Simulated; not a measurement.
Reactions of `F[SiH2][CH2][GeH3]`.

Calculated with an electronic-structure code (gas phase, PBE0-D4/def2-TZVP geometries, no zero-point term in ΔE). CCSD(T)/CBS is the MP2 limit (def2-TZVPP, def2-QZVPP) plus CCSD(T) − MP2 in def2-TZVPP, frozen cores. This one scheme is used for every species. Functionals use def2-TZVPP. For Ge outer-core shells are correlated without core-valence functions, which leaves a few kJ/mol of doubt a bond. Scalar relativity is left out up to krypton. Each species was taken in one conformer, which may not be the lowest.

| reaction | B2PLYP (kJ/mol) | ωB97M-V (kJ/mol) | r2SCAN-D4 (kJ/mol) | HF/CBS(def2) (kJ/mol) | CCSD(T)/CBS(def2) (kJ/mol) |
| --- | --- | --- | --- | --- | --- |
| `F[SiH2][CH2][GeH3]` + `BNC` → `B[N](C)[GeH3]` + `C[SiH2]F` | -8 | -6 | -5 | -10 | -6 |
| `F[SiH2][CH2][GeH3]` + `N[SiH](O)F` → `O[SiH](F)N[SiH2]F` + `[CH3][GeH3]` | -67 | -64 | -64 | -75 | -64 |
| `F[SiH2][CH2][GeH3]` + CH₃SH → `C[S][GeH3]` + `C[SiH2]F` | -56 | -53 | -58 | -58 | -50 |
| `F[SiH2][CH2][GeH3]` + `C[SiH2]N` → `C[SiH2]N[SiH2]F` + `[CH3][GeH3]` | -76 | -74 | -73 | -82 | -73 |
| `F[SiH2][CH2][GeH3]` + `FB[SiH2][SiH3]` → `[SiH3][SiH2][BH][GeH3]` + `FC[SiH2]F` | 250 | 247 | 241 | 254 | 249 |
| `F[SiH2][CH2][GeH3]` + `O[SiH](O)F` → `F[SiH2]F` + `O[SiH](O)[CH2][GeH3]` | 12 | 11 | 13 | 15 | 11 |
| `F[SiH2][CH2][GeH3]` + H–F → `F[CH2][GeH3]` + `F[SiH3]` | 115 | 120 | 120 | 99 | 133 |
| `F[SiH2][CH2][GeH3]` + `[CH3][AlH][O]BN` → `NBO[SiH2]F` + `[CH3][AlH][CH2][GeH3]` | 35 | 33 | 34 | 31 | 33 |
| `F[SiH2][CH2][GeH3]` + `C=C(C)C#CC` → `C[SiH2][CH2][GeH3]` + `C=C(F)C#CC` | 183 | 175 | 171 | 198 | 188 |
| `F[SiH2][CH2][GeH3]` + `C1CO1` → `F[SiH2]C1CO1` + `[CH3][GeH3]` | 13 | 15 | 15 | 17 | 17 |

Largest T1 diagnostic: 0.015, for `FB[SiH2][SiH3]`.

Wall times of runs on species here (2 to 14 atoms): PBE0-D4/def2-TZVPP single point (28 runs), 0.15 to 5.5 s each on 2 to 4 threads, plus one NVIDIA H100 GPU for 3 of the runs; PBE0-D4/def2-TZVP vibrational analysis (17 runs), 1.2 s to 2.8 min each on 2 to 4 threads, plus one NVIDIA H100 GPU for one of the runs. They ran on various AMD EPYC, Arm Neoverse and Intel Xeon processors (where recorded). Some hosts and some GPUs were shared, and the program was a development build.
